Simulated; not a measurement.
A set of 12 reactions (atomization), with CCSD(T)/CBS values in kJ/mol:

| reaction | ΔE |
| --- | --- |
| `C=C[SiH2]BF` → B• + 2 C• + F• + 6 H• + Si• | 4165.4 |
| `C[SiH]1[SiH2]CS1` → 2 C• + 8 H• + S• + 2 Si• | 4538.0 |
| `FC1=NCC[SiH2]1` → 3 C• + F• + 6 H• + N• + Si• | 4716.4 |
| `C=C(O)C(=N)F` → 3 C• + F• + 4 H• + N• + O• | 4212.9 |
| `C#CCCCCCC` → 8 C• + 14 H• | 9097.6 |
| `F[SiH2]/C=C/[SiH3]` → 2 C• + F• + 7 H• + 2 Si• | 4366.6 |
| `[SiH3]O[SiH2]CCl` → C• + Cl• + 7 H• + O• + 2 Si• | 4107.2 |
| `C[CH2][GeH2][NH2]` → 2 C• + Ge• + 9 H• + N• | 4505.5 |
| `[SiH3][O][Sn]([Cl])([O][SiH3])[O][SiH3]` → Cl• + 9 H• + 3 O• + 3 Si• + Sn• | 5696.5 |
| `C1CCC2(CC1)CCCC2` → 10 C• + 18 H• | 11767.5 |
| `CS[Si](O)(O)F` → C• + F• + 5 H• + 2 O• + S• + Si• | 4400.8 |
| `C[Si](Cl)Br`• → Br• + C• + Cl• + 3 H• + Si• | 2321.1 |

Isolated molecules relaxed with PBE0-D4/def2-TZVP; ΔE leaves out vibrations. CCSD(T)/CBS adds triple-zeta CCSD(T) − MP2 to the extrapolated MP2 energy (def2 sets, frozen cores). This one scheme is used for every species, atoms too. For atomizations the MP2-based limit and the directly extrapolated one differ by several kJ/mol either way, and by 10 to 25 for some Ge, Se and Sn compounds, so smaller differences from it don't rank the levels. Functionals use def2-TZVPP. Open shells (•) are unrestricted, without spin–orbit coupling. Spin–orbit coupling would lower the free atoms: a little for B, C, Cl, F, O, S, Si; clearly for Br, Ge; strongly for Sn. def2 core potentials past Kr. Bonds to Br, Ge, Sn are less sure, by a few kJ/mol each and by 10 to 20 or more in all where they break to atoms, as the def2 sets lack core-valence functions. Scalar relativity is left out up to krypton. One conformer a species, not always the lowest.

Problem. Give the mean, mean absolute and largest difference (level minus CCSD(T)/CBS, kJ/mol) for: PBE-D4, r2SCAN-D4, PBE0-D4, CAM-B3LYP-D4, B2PLYP, PBE-QIDH, PBE, BLYP, r2SCAN, CAM-B3LYP, HF/def2-SVP, MP2/def2-SVP, CCSD/def2-SVP, SCS-MP2/def2-QZVPP. (An estimate is asked.)

Solution. The program gave:
| level | mean | mean absolute | largest |
| --- | --- | --- | --- |
| PBE-D4 | 78.9 | 99.5 | 255.6 |
| r2SCAN-D4 | 6.0 | 25.7 | -69.6 |
| PBE0-D4 | 2.4 | 58.8 | -178.3 |
| CAM-B3LYP-D4 | 11.4 | 26.8 | 55.1 |
| B2PLYP | -67.9 | 67.9 | -153.5 |
| PBE-QIDH | -30.3 | 41.6 | -159.7 |
| PBE | 45.1 | 81.6 | 190.6 |
| BLYP | -107.2 | 111.8 | -255.5 |
| r2SCAN | -2.8 | 23.7 | -84.1 |
| CAM-B3LYP | -18.0 | 28.0 | -101.0 |
| HF/def2-SVP | -1380.1 | 1380.1 | -2692.2 |
| MP2/def2-SVP | -236.5 | 236.5 | -441.9 |
| CCSD/def2-SVP | -346.2 | 346.2 | -575.5 |
| SCS-MP2/def2-QZVPP | 10.4 | 14.0 | 34.0 |

The largest T1 diagnostic in the set is 0.014, for B• (customary mark 0.045).

CCSD(T)/CBS is a level of theory with its own doubt, and the functionals carry their triple-zeta basis error, so these figures describe this set and don't rank the functionals.

Wall times of runs on species here (7 to 28 atoms): PBE-D4/def2-TZVPP single point (12 runs), 1.2 to 8.5 s each on 2 to 4 threads, plus one NVIDIA H100 GPU for 3 of the runs; CAM-B3LYP-D4/def2-TZVPP single point (12 runs), 1.7 to 12 s each on 2 to 4 threads, plus one NVIDIA H100 GPU for 3 of the runs; r2SCAN-D4/def2-TZVPP single point (12 runs), 1.9 to 9.5 s each on 2 to 4 threads, plus one NVIDIA H100 GPU for 3 of the runs; CCSD(T)/def2-SVP single point (12 runs), 1.9 to 12 s each on 2 to 4 threads, plus one NVIDIA H100 GPU for 3 of the runs; PBE0-D4/def2-TZVP relaxation (12 runs), 10 s to 3.9 min each on 2 to 4 threads, plus one NVIDIA H100 GPU for 3 of the runs; CCSD(T)/def2-TZVPP single point (12 runs), 27 s to 6.3 min each on 2 to 4 threads, plus one NVIDIA H100 GPU for 3 of the runs. They ran on various AMD EPYC, Arm Neoverse and Intel Xeon processors. The hosts and some GPUs were shared, so the times are rough. The program was a development build.
